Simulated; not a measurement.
Method: scalar-relativistic Kohn-Sham, LDA (Slater exchange, VWN5 correlation), spin-polarised, spherical densities, finite nucleus; open shells are filled with parallel spins first (spin-orbit coupling, left out, can overturn this in heavy ions); Fermi nuclear charge, rms radius of each element as measured or else 0.836 A^(1/3) + 0.57 fm; computed with a radial shooting solver on a logarithmic mesh with Libxc functionals. Response by self-consistent Sternheimer equations with the Hartree and adiabatic LDA kernel, the relativistic mass of each level held fixed and spin-orbit coupling left out. For heavy and open-shell atoms this level of theory can miss by tens of per cent. Rank Md4+, Md3+, Md2+, Md5+, Md+, Md, Md6+ (NIST ground configurations) by static dipole polarisability, largest first.

Answer. Md 105.2, Md+ 43.30, Md2+ 9.224, Md3+ 6.554, Md4+ 5.146, Md5+ 4.238, Md6+ 3.593 bohr^3.

Timing: 7 timed runs behind this took 2.4 to 6.7 s of wall time each (median 2.5 s), on one thread (processor not recorded).
